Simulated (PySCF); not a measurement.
**Computed properties of Ga(F)2(OH)(AsH3) (AsF2GaH4O), SMILES [AsH3].[OH][Ga]([F])[F] (of its parts, which are bonded in the computed structure), neutral, multiplicity 1**

Ga(F)2(OH)(AsH3) (AsF₂GaH₄O), SMILES [AsH3].[OH][Ga]([F])[F] (of its parts, which are bonded in the computed structure), neutral, multiplicity 1. The structure is a stationary point at PBE0-D3(BJ)/def2-SVP. One conformer was computed; it need not be the lowest. All values are computed for the isolated molecule unless a solvent is named; none is compared with measurement here.

**Structure.** All 21 harmonic modes at PBE0-D3(BJ)/def2-SVP (PySCF) are real, so it is a minimum.

**Vibrations.** The strongest infrared lines (harmonic, unscaled, degenerate partners summed) lie at 256 cm⁻¹ (143 km/mol, H 80 %), 733 cm⁻¹ (110 km/mol, O 56 %, Ga 26 %, F 18 %), 3912 cm⁻¹ (78 km/mol, H 94 %). The softest mode is at 50 cm⁻¹ and the zero-point energy is 26.5 kcal/mol.

**Electronic structure.** PBE0/def2-TZVP (PySCF) places the frontier levels at -8.66 and -0.68 eV, a gap of 7.98 eV, and gives a dipole moment of 5.03 D and a mean polarisability of 58.5 bohr³. PBE/def2-TZVP (PySCF) at the same geometry gives -7.03 and -1.62 eV, so its gap is 2.57 eV narrower. An orbital gap is neither the optical nor the fundamental gap.

**Excitations.** TDDFT-ωB97X/def2-SVPD (PySCF) has S1 at 7.12 eV (174 nm, f = 0.176, bright); the most intense of the 10 singlets computed lies at 7.88 eV (f = 0.20). T1 (TDA) is at 6.61 eV. TDDFT-PBE/def2-SVPD (PySCF) puts S1 at 5.49 eV. No vertical singlet excitation falls in the visible range (under 3.1 eV).

**NMR.** GIAO shifts at PBE0/pcSseg-1 (PySCF) (non-relativistic, atoms alike by connectivity averaged): ¹H from 1.3 to 4.0 ppm against TMS; ¹⁹F at -182.6 ppm against CFCl3.
